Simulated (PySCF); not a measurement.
These compounds are isomers of formula C$_{4}$H$_{7}$N$_{3}$.

A. SMILES c1nn(CC)nc1
B. `C(C)n1ccnn1`
C. `CCc1cn[nH]n1`
D. SMILES Cc1nncn1C
E. SMILES CCn1cnnc1
F. `Cc1cnn(C)n1`

Spectrum 1. ¹³C{¹H} NMR (computed): δ 155.3 (C), 137.0 (CH), 23.6 (CH2), 20.4 (CH3).

Spectrum 2. ¹³C{¹H} NMR (computed): δ 145.1 (CH), 41.9 (CH2), 22.2 (CH3).

Spectrum 3. ¹³C{¹H} NMR (computed): δ 153.2 (C), 147.2 (CH), 31.1 (CH3), 12.6 (CH3).

Spectrum 4. ¹³C{¹H} NMR (computed): δ 138.7 (CH), 127.8 (CH), 46.5 (CH2), 20.8 (CH3).

Spectrum 5. ¹³C{¹H} NMR (computed): δ 138.5 (CH), 51.7 (CH2), 19.5 (CH3).

Spectrum 6. ¹³C{¹H} NMR (computed): δ 147.3 (C), 139.0 (CH), 41.3 (CH3), 12.8 (CH3).

Equivalent nuclei averaged, no solvent model, no relativistic terms, single conformer. J: B3LYP/pcJ-1 (spin–dipole term left out of most H,H and C,H couplings); NMR shieldings at PBE0/pcSseg-1/GIAO; GFN2-xTB structure; PySCF.

Shifts are taken against calculated references (same method and geometry level): TMS for ¹³C. Shifts are as computed. Against solution values, carbons near 30 ppm lie about +3 ppm off and those near 130 ppm about +5 ppm. Of 1211 compounds with measured shifts, 218 miss one by over three times the rms of a fit or turn the order of signals round; such compounds aren't used in these exercises.

Q: Match each spectrum to its structure.

A: 1–C, 2–E, 3–D, 4–B, 5–A, 6–F.

- Spectrum 1 (C): 4 ¹³C signals; δC 23.6 is an sp3 CH2 on an aromatic ring; δC 20.4 is a methyl carbon.
- Spectrum 2 (E): 3 ¹³C signals; δC 41.9 is an sp3 CH2 bonded to N; δC 22.2 is a methyl carbon.
- Spectrum 3 (D): 4 ¹³C signals; δC 31.1 is a methyl carbon bonded to N; δC 12.6 is a methyl carbon on an aromatic ring.
- Spectrum 4 (B): 4 ¹³C signals; δC 46.5 is an sp3 CH2 bonded to N; δC 20.8 is a methyl carbon.
- Spectrum 5 (A): 3 ¹³C signals; δC 51.7 is an sp3 CH2 bonded to N; δC 19.5 is a methyl carbon.
- Spectrum 6 (F): 4 ¹³C signals; δC 41.3 is a methyl carbon bonded to N; δC 12.8 is a methyl carbon on an aromatic ring.

Wall times with 14 atoms in the input: PBE0/pcSseg-1 NMR shielding (6 runs), 15 to 47 s each; B3LYP/pcJ-1 indirect spin-spin coupling (4 runs), 59 s to 2.3 min each. They ran on one thread of Arm Neoverse V1 or Intel Xeon Platinum 8488C (where recorded). This isn't a like-for-like benchmark. Some hosts were shared with other jobs.
